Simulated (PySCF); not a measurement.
Geometry:
| atom | x (Å) | y (Å) | z (Å) |
| --- | --- | --- | --- |
| C1 | -0.408 | 1.211 | 0.951 |
| C2 | -0.472 | 0.140 | -0.138 |
| C3 | -1.674 | -0.786 | 0.040 |
| Si4 | 1.151 | -0.836 | -0.224 |
| C5 | 2.604 | 0.340 | -0.565 |
| N6 | 3.556 | 0.629 | 0.231 |
| H7 | -1.326 | 1.821 | 0.960 |
| H8 | -0.309 | 0.756 | 1.951 |
| H9 | 0.444 | 1.895 | 0.813 |
| H10 | -0.562 | 0.643 | -1.119 |
| H11 | -1.745 | -1.534 | -0.765 |
| H12 | -2.617 | -0.213 | 0.045 |
| H13 | -1.621 | -1.332 | 0.997 |
| H14 | 1.433 | -1.502 | 1.091 |
| H15 | 1.074 | -1.875 | -1.300 |
| H16 | 2.622 | 0.860 | -1.544 |
| H17 | 3.459 | 0.105 | 1.111 |

Geometry: PBE0-D3(BJ)/def2-SVP; GIAO shifts from PySCF 2.14.0 with density-fitted response routines, gas phase, non-relativistic, averaged over equivalent atoms.

At wB97X-D/pcSseg-1 (164 basis functions, 37 s wall time on 1 thread of an Intel Xeon, shared host):
```csv
atoms,δ (ppm)
C5,195.7
C1/C3,19.7
C2,11.0
Si4,-22.5
N6,459.1
H17,12.57
H16,9.04
H14/H15,3.93
H7/H8/H9/H11/H12/H13,1.05
H10,0.87
```

Referencing at the same level of theory: 13C (σref 184.54), 29Si (σref 352.93), 1H (σref 31.38) vs TMS; 15N (σref 263.98) vs NH3.

What do these become at PBE0/pcSseg-1?

## Answers


```json
{"atoms": "C5", "δ at PBE0/pcSseg-1": "195.2", "change": "-0.5"}
{"atoms": "C1/C3", "δ at PBE0/pcSseg-1": "19.9", "change": "+0.2"}
{"atoms": "C2", "δ at PBE0/pcSseg-1": "12.5", "change": "+1.5"}
{"atoms": "Si4", "δ at PBE0/pcSseg-1": "-23.4", "change": "-0.9"}
{"atoms": "N6", "δ at PBE0/pcSseg-1": "461.3", "change": "+2.2"}
{"atoms": "H17", "δ at PBE0/pcSseg-1": "12.61", "change": "+0.04"}
{"atoms": "H16", "δ at PBE0/pcSseg-1": "9.15", "change": "+0.11"}
{"atoms": "H14/H15", "δ at PBE0/pcSseg-1": "3.96", "change": "+0.03"}
{"atoms": "H7/H8/H9/H11/H12/H13", "δ at PBE0/pcSseg-1": "1.06", "change": "+0.01"}
{"atoms": "H10", "δ at PBE0/pcSseg-1": "0.99", "change": "+0.12"}
```

Scale: 13C (σref 184.41), 29Si (σref 351.99), 1H (σref 31.27) against TMS; NH3 for 15N (σref 265.67) (reference shieldings calculated alike).

The largest change is at N6 (nitrogen bonded to C, H). Cost: 164 basis functions, 51 s wall time on 1 thread of an Intel Xeon, shared host. The order of the carbon signals is the same at both levels.

Experimental scales use liquid or dissolved standards, which lie at an offset from isolated NH3 (liquid NH3: subtract about 20 ppm). Unscaled 15N shifts of sp2 nitrogen come out 20 to 40 ppm too high even then.
